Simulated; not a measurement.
`N[SiH](N)[GeH3]` + `CS[SiH3]` → `N[SiH2]N` + `CS[SiH2][GeH3]`  (redistribution)

Program: an electronic-structure code. Geometries: PBE0-D4/def2-TZVP. ΔE: electronic, gas phase. CBS: MP2 limit from def2 TZ/QZ plus the TZ coupled-cluster correction, frozen cores. This one scheme is used for every species. DFT in def2-TZVPP. B3LYP here is the variant with VWN-RPA as its local correlation; programs differ in this. For Ge outer-core shells are correlated without core-valence functions, which leaves a few kJ/mol of doubt a bond. Scalar relativity is left out up to krypton. One conformer a species, not always the lowest.

```tsv
level	ΔE (kJ/mol)	difference from CCSD(T)/CBS
r2SCAN-D4	-7.7	1.8
PBE0-D4	-8.5	1.0
B3LYP-D4	-7.9	1.6
ωB97X-V	-8.0	1.5
B2PLYP	-8.2	1.3
r2SCAN	-7.5	2.0
PBE0	-8.0	1.5
B3LYP	-7.0	2.5
HF/def2-TZVPP	-8.8	0.7
MP2/def2-TZVPP	-9.9	-0.4
SCS-MP2/def2-TZVPP	-9.3	0.2
CCSD/def2-TZVPP	-8.8	0.7
CCSD(T)/def2-TZVPP	-8.9	0.6
HF/def2-QZVPP	-8.9	0.6
SCS-MP2/def2-QZVPP	-9.6	-0.1
CCSD/CBS(def2)	-9.4	0.1
CCSD(T)/CBS	-9.5	0
```

Largest T1 diagnostic among the species: 0.012.

CCSD(T)/CBS has its own doubt, a few kJ/mol and more with outer-core shells, so smaller differences from it don't rank the levels.

Wall-clock times of runs on species here (9 to 12 atoms): PBE0-D4/def2-TZVPP single point (4 runs), 1.2 to 3 s each; PBE0-D4/def2-TZVP vibrational analysis (3 runs), 39 s to 1.7 min each. They ran on 2 to 4 threads of various AMD EPYC, Arm Neoverse and Intel Xeon processors. The hosts were shared, so the times are rough. The program was a development build.
